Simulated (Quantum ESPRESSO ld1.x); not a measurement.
The numbers below are computed, except where a source is named.
All-electron atom: Os+ in [Xe] 4f14 5d6 6s1.

Code: ld1.x of Quantum ESPRESSO 7.5. Model: scalar-relativistic Kohn-Sham, LDA (Slater exchange, VWN5 correlation), spin-polarised, spherical densities, point nucleus; open shells are filled with parallel spins first.

Energy parts (eV):
part                      energy
total                  -469227.7
kinetic                 520070.9
electron-nucleus      -1162678.9
Hartree                 182313.4
exchange-correlation     -8933.2

Orbitals (lengths in bohr, moments of r in powers of bohr; <r^-3> diverges for s and p1/2; r(max) is where P^2 peaks; r(90%) holds 90 % of the orbital's charge):
orbital,occ.,eigenvalue (eV),<r^-3>,r(90%),<r^2>,r(max)
1s up,1,-73827.7,-,0.0324,0.0004337,0.01103
1s down,1,-73827.7,-,0.0324,0.0004337,0.01103
2s up,1,-12865.5,-,0.116,0.006647,0.06343
2s down,1,-12865.3,-,0.116,0.006647,0.06343
2p up,3,-11207.3,21890,0.110,0.005535,0.05220
2p down,3,-11207.1,21890,0.110,0.005535,0.05220
3s up,1,-2999.58,-,0.285,0.04305,0.1789
3s down,1,-2999.46,-,0.285,0.04305,0.1789
3p up,3,-2512.79,4930,0.291,0.04393,0.1775
3p down,3,-2512.67,4930,0.291,0.04393,0.1775
3d up,5,-1968.28,625.6,0.273,0.03639,0.1444
3d down,5,-1968.12,625.6,0.273,0.03639,0.1444
4s up,1,-638.608,-,0.620,0.2108,0.4049
4s down,1,-638.375,-,0.620,0.2107,0.4049
4p up,3,-478.899,1164,0.668,0.2404,0.4252
4p down,3,-478.663,1164,0.668,0.2403,0.4253
4d up,5,-280.679,127.5,0.733,0.2773,0.4346
4d down,5,-280.394,127.5,0.732,0.2769,0.4346
5s up,1,-100.508,-,1.44,1.140,0.9138
5s down,1,-98.7835,-,1.44,1.129,0.9110
4f up,7,-60.3393,22.91,0.912,0.3846,0.4049
5p up,3,-59.9401,180.1,1.71,1.557,1.032
4f down,7,-59.8808,23.03,0.906,0.3799,0.4048
5p down,3,-57.7802,183.9,1.70,1.537,1.027
5d up,5,-15.3618,9.711,2.72,3.612,1.360
6s up,1,-14.2226,-,3.95,8.325,2.373
5d down,1,-12.7205,9.774,2.80,3.754,1.348
6s down,0,-12.0935,-,4.18,9.158,2.427
6p up,0,-7.7721,15.92,5.22,14.28,3.050
6p down,0,-6.4187,12.15,5.73,16.96,3.252
7s up,0,-3.3704,-,9.83,52.08,6.121
7s down,0,-3.0849,-,10.5,59.25,6.541

The highest occupied level is 5d down at -12.721 eV. Spin moment in Bohr magnetons: 5. Summed over all electrons, <r^2> = 52.43 bohr^2, which gives a Langevin (diamagnetic) susceptibility term of -41.5 x 10^-6 cm^3/mol. The density falls to 0.001 e/bohr^3 at r = 4.13 bohr.

The calculation behind this took 1.8 s of wall time on one thread (processor not recorded).
